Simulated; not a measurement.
cis-HfBr2(OAc)2 (C₄H₆Br₂HfO₄), relaxed as a singlet with RKS PBE-D4/def2-SVP, starting from the GFN2-xTB geometry. Force threshold 0.03 eV/Å.

In the def2 sets Hf takes a core potential; there is no spin–orbit coupling.

Start:

```xyz
17

Hf    0.5310    1.0818   -0.2929
Br    2.8274    1.9524   -0.1053
Br   -0.4680    3.1016   -1.2862
O     1.0501   -0.5646    0.8313
C     0.6768    0.0709    1.8514
C     0.8288   -0.4861    3.2267
O     0.1716    1.2197    1.6620
H     1.6481   -1.1993    3.2478
H    -0.0937   -0.9995    3.4964
H     0.9922    0.3240    3.9324
O     0.4768    0.0773   -2.0136
C    -0.7227   -0.2717   -1.7887
C    -1.5265   -0.9774   -2.8270
O    -1.2105    0.0457   -0.6726
H    -0.8767   -1.5740   -3.4607
H    -2.0085   -0.2164   -3.4423
H    -2.2961   -1.5843   -2.3588
```

```json
{"step": "1", "energy (eV)": "-153781.7551", "largest force component (eV/Å)": "3.795", "SCF passes": "23"}
{"step": "2", "energy (eV)": "-153782.9080", "largest force component (eV/Å)": "1.490", "SCF passes": "26"}
{"step": "3", "energy (eV)": "-153783.0477", "largest force component (eV/Å)": "0.499", "SCF passes": "28"}
{"step": "4", "energy (eV)": "-153783.0692", "largest force component (eV/Å)": "0.727", "SCF passes": "28"}
{"step": "5", "energy (eV)": "-153783.0996", "largest force component (eV/Å)": "0.320", "SCF passes": "28"}
{"step": "6", "energy (eV)": "-153783.1110", "largest force component (eV/Å)": "0.147", "SCF passes": "22"}
{"step": "7", "energy (eV)": "-153783.1150", "largest force component (eV/Å)": "0.086", "SCF passes": "22"}
{"step": "8", "energy (eV)": "-153783.1159", "largest force component (eV/Å)": "0.044", "SCF passes": "23"}
{"step": "9", "energy (eV)": "-153783.1166", "largest force component (eV/Å)": "0.037", "SCF passes": "23"}
{"step": "10", "energy (eV)": "-153783.1168", "largest force component (eV/Å)": "0.072", "SCF passes": "23"}
{"step": "11", "energy (eV)": "-153783.1173", "largest force component (eV/Å)": "0.043", "SCF passes": "23"}
{"step": "12", "energy (eV)": "-153783.1176", "largest force component (eV/Å)": "0.057", "SCF passes": "23"}
{"step": "13", "energy (eV)": "-153783.1178", "largest force component (eV/Å)": "0.064", "SCF passes": "23"}
{"step": "14", "energy (eV)": "-153783.1182", "largest force component (eV/Å)": "0.059", "SCF passes": "23"}
{"step": "15", "energy (eV)": "-153783.1185", "largest force component (eV/Å)": "0.055", "SCF passes": "23"}
{"step": "16", "energy (eV)": "-153783.1187", "largest force component (eV/Å)": "0.053", "SCF passes": "23"}
{"step": "17", "energy (eV)": "-153783.1191", "largest force component (eV/Å)": "0.058", "SCF passes": "23"}
{"step": "18 (rejected)", "energy (eV)": "-153783.1185", "largest force component (eV/Å)": "0.159", "SCF passes": "23"}
{"step": "19", "energy (eV)": "-153783.1194", "largest force component (eV/Å)": "0.041", "SCF passes": "23"}
{"step": "20", "energy (eV)": "-153783.1199", "largest force component (eV/Å)": "0.043", "SCF passes": "23"}
{"step": "21 (rejected)", "energy (eV)": "-153783.1178", "largest force component (eV/Å)": "0.191", "SCF passes": "22"}
{"step": "22", "energy (eV)": "-153783.1201", "largest force component (eV/Å)": "0.028", "SCF passes": "23"}
{"step": "23", "energy (eV)": "-153783.1203", "largest force component (eV/Å)": "0.038", "SCF passes": "22"}
{"step": "24", "energy (eV)": "-153783.1204", "largest force component (eV/Å)": "0.022", "SCF passes": "26"}
```

Force components are those of the run's own axes.

End:

Cartesian coordinates in Å:
```
Hf 0.6232 1.4335 -0.3587
Br 3.0452 2.0770 -0.6079
Br -0.6393 3.5657 -0.8099
O 1.1439 -0.4612 0.7774
C 0.7188 0.0866 1.8450
C 0.7080 -0.6142 3.1648
O 0.2676 1.3026 1.7512
H 1.2485 -1.5751 3.1045
H -0.3467 -0.7933 3.4606
H 1.1527 0.0440 3.9373
O 0.4127 0.2657 -2.1424
C -0.7468 -0.2164 -1.8030
C -1.4666 -1.1494 -2.7224
O -1.2252 0.1524 -0.6828
H -0.7894 -1.9779 -3.0115
H -1.7223 -0.6030 -3.6539
H -2.3843 -1.5370 -2.2481
```

By distances, no bond broke or formed. The bond that changes most is Hf1–O14, from 2.06 to 2.27 Å (atoms count from 1).

The force fell under the threshold at step 22, but the optimiser went on. No frequencies were taken in this run, so the end may be a saddle point.

It took 52 s on 2 threads of AMD EPYC 7R13 on a shared host and a share (18 GiB) of an NVIDIA H100 80GB HBM3, peak host memory 0.88 GiB.
